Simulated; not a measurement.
Values are calculated unless marked as measured or tabulated.
All-electron atom: Bh4+ in [Rn] 5f14 6d3. Level of theory: Dirac Kohn-Sham, BP86, spin-unpolarised, spherical densities, point nucleus; open shells fill j = l - 1/2 first (a radial shooting solver on a logarithmic mesh with Libxc functionals).

Radial electron density D(r) = 4 pi r^2 rho(r):

r (bohr),D(r) (e/bohr)
0.00218,117.7
0.002538,131.7
0.002955,145.5
0.00344,158.5
0.004005,169.8
0.004662,178.7
0.005471,184.5
0.006369,186.0
0.007414,183.6
0.008632,177.7
0.01005,169.7
0.0117,162.1
0.01362,157.4
0.01598,158.6
0.01861,167.0
0.02166,181.5
0.02521,198.1
0.02935,211.1
0.03417,214.6
0.0401,206.0
0.04669,190.6
0.05435,178.2
0.06327,178.7
0.07366,193.4
0.08575,211.2
0.1006,214.8
0.1171,195.2
0.1364,165.1
0.1588,146.9
0.1848,151.7
0.2152,164.8
0.2525,159.8
0.294,129.2
0.3422,91.56
0.3984,68.81
0.4638,64.24
0.5399,64.87
0.6286,59.64
0.7376,47.82
0.8587,36.04
0.9997,26.63
1.164,19.34
1.355,13.34
1.577,8.447
1.851,4.673
2.155,2.375
2.508,1.065
2.92,0.4094
3.4,0.1292
3.958,0.03199
4.644,0.005382
5.407,0.0006824

D(r) has 5 maxima, at r = 0.00627, 0.0331, 0.0951, 0.228, 0.523 bohr, and minima at 0.0144, 0.0584, 0.165, 0.456 bohr, inside which lie 2.19, 10.64, 30.34, 63.72 electrons.

Cost: the calculation behind this needed 0.32 s (wall time) on one thread (processor not recorded).
